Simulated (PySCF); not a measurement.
Compound: C₅H₂F₃N₃.
Atom-mapped SMILES: `[F:1][C:2]([F:3])([F:4])[C:5]#[C:6][c:7]1[n:8][cH:9][n:10][nH:11]1` (hydrogens: H12 on C9; H13 on N11)

The closed-shell SCF was solved with PySCF and density fitting under several settings on one GFN2-xTB geometry (grid level 2 and gas phase unless stated).

| settings | basis functions | SCF cycles | E (Eh) | HOMO (eV) | LUMO (eV) | dipole (D) |
| --- | --- | --- | --- | --- | --- | --- |
| PW91/pcSseg-0 | 103 | 16 | -653.7543 | -6.87 | -2.95 | 2.48 |
| HCTH407/IGLO-II, fitting basis def2-universal-jkfit | 254 | 13 | -655.4576 | -7.10 | -2.86 | 2.50 |

Question: Estimate the row for these settings: PBE0/def2-SVP, grid level 1, energy threshold 1e-11 Eh.

Answer: 
```tsv
settings	basis functions	SCF cycles	E (Eh)	HOMO (eV)	LUMO (eV)	dipole (D)
PBE0/def2-SVP, grid level 1, energy threshold 1e-11 Eh	164	14	-654.2676	-8.01	-1.85	2.48
```

Question: Over all rows, what range does the HOMO–LUMO gap span?

Answer: From 3.92 eV (PW91/pcSseg-0) to 6.16 eV (PBE0/def2-SVP, grid level 1, energy threshold 1e-11 Eh). The functional of the narrowest has no exact exchange, that of the widest 25 % exact exchange.

Question: And the dipole moment?

Answer: From 2.48 D to 2.50 D; the largest is 1.01 times the smallest, and the median is 2.48 D.

Whole jobs, the steps after the SCF included, on one thread of an Arm Neoverse V1, no GPU, shared host:

```json
{"settings": "PW91/pcSseg-0", "work after the SCF": "shieldings, ring-centre shieldings", "wall time": "15 s", "peak memory": "0.59 GiB"}
{"settings": "HCTH407/IGLO-II, fitting basis def2-universal-jkfit", "work after the SCF": "shieldings, ring-centre shieldings, charges and field gradients", "wall time": "46 s", "peak memory": "0.83 GiB"}
{"settings": "PBE0/def2-SVP, grid level 1, energy threshold 1e-11 Eh", "work after the SCF": "shieldings, ring-centre shieldings, charges and field gradients", "wall time": "16 s", "peak memory": "0.71 GiB"}
```

Cycle counts include a coarse-grid stage where the run had one.
